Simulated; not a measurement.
Species: Hs+. Configuration: [Rn] 5f14 6d5 7s2. All-electron calculation, Dirac Kohn-Sham, PBE, spin-unpolarised, spherical densities, point nucleus; open shells fill j = l - 1/2 first. Program: a radial shooting solver on a logarithmic mesh with Libxc functionals.

Unscreened Slater integrals over Kohn-Sham orbitals (eV). Large and small components are both included.

integral           value
F0(6d5/2,6d5/2)   12.076
F2(6d5/2,6d5/2)   6.3271
F4(6d5/2,6d5/2)   4.1880
F0(6d5/2,6d3/2)   12.502
F2(6d5/2,6d3/2)   6.5387
G2(6d5/2,6d3/2)   6.5078
G4(6d5/2,6d3/2)   4.3164
F0(6d5/2,7s1/2)   10.339
G2(6d5/2,7s1/2)   4.0666
F0(6d5/2,5f7/2)   15.326
F2(6d5/2,5f7/2)   4.2985
F4(6d5/2,5f7/2)   2.0981
G1(6d5/2,5f7/2)   1.5675
G3(6d5/2,5f7/2)   1.3489
G5(6d5/2,5f7/2)   1.0692
F0(6d3/2,6d3/2)   12.982
F2(6d3/2,6d3/2)   6.8287
F0(6d3/2,7s1/2)   10.567
G2(6d3/2,7s1/2)   3.6911
F0(6d3/2,5f7/2)   16.321
F2(6d3/2,5f7/2)   4.9299
G3(6d3/2,5f7/2)   1.6821
G5(6d3/2,5f7/2)   1.3211
F0(7s1/2,7s1/2)   9.3831
F0(7s1/2,5f7/2)   11.953
G3(7s1/2,5f7/2)  0.53563
F0(5f7/2,5f7/2)   30.223
F2(5f7/2,5f7/2)   15.289
F4(5f7/2,5f7/2)   10.134
F6(5f7/2,5f7/2)   7.5057

Timing: the run behind this needed 0.32 s of wall time on one thread (processor not recorded).
